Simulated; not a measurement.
Reaction (redistribution): `C[O][Ga]([OH])[O]C` + `C[NH][GeH2][Cl]` → `C[O][GaH][OH]` + `C[NH][GeH]([Cl])[O]C`

Gas-phase electronic energies from the program, PBE0-D4/def2-TZVP geometries. CBS: MP2 limit from def2 TZ/QZ plus the TZ coupled-cluster correction, frozen cores. Functionals use def2-TZVPP. B3LYP here is the variant with VWN-RPA as its local correlation; programs differ in this. For Ga, Ge outer-core shells are correlated without core-valence functions, which leaves a few kJ/mol of doubt a bond. Scalar relativity is left out up to krypton. One conformer a species, not always the lowest.

| level | ΔE (eV) |
| --- | --- |
| r2SCAN-D4 | 0.04 |
| B3LYP-D4 | 0.04 |
| ωB97X-V | 0.03 |
| ωB97M-V | 0.01 |
| PBE | 0.07 |
| B3LYP | 0.09 |
| SCS-MP2/def2-TZVPP | 0.09 |
| MP2/def2-QZVPP | 0.07 |

(1) What does CCSD(T)/CBS give? (Estimate.)

Largest T1 diagnostic among the species: 0.015.

## Answers

(1) The calculation gave: +0.07 eV. The listed levels differ from it by -0.03, -0.03, -0.04, -0.06, 0.00, 0.02, 0.02, 0.00 eV.

The D4 term adds −0.05 eV with B3LYP and −0.03 eV with PBE0; it sums over pairs of atoms, weighted by their polarisabilities, and B3LYP, whose exchange is more repulsive, gets the larger term. In def2-TZVPP, CCSD(T) changes the Hartree–Fock value by −0.04 eV (the triples alone add −0.01 eV) and MP2 changes it by −0.04 eV.

CCSD(T)/CBS has its own doubt, a few kJ/mol and more with outer-core shells, so smaller differences from it don't rank the levels.

Wall times of runs on species here (9 to 14 atoms): PBE0-D4/def2-TZVPP single point (4 runs), 2.3 to 3.7 s each on 2 to 4 threads, plus one NVIDIA H100 GPU for 2 of the runs; PBE0-D4/def2-TZVP vibrational analysis (2 runs), 1.8 to 2.4 min each on 2 to 4 threads, plus one NVIDIA H100 GPU for one of the runs. They ran on AMD EPYC 7R13 or Intel Xeon at 2.8 GHz. The hosts and some GPUs were shared, and the program was a development build.
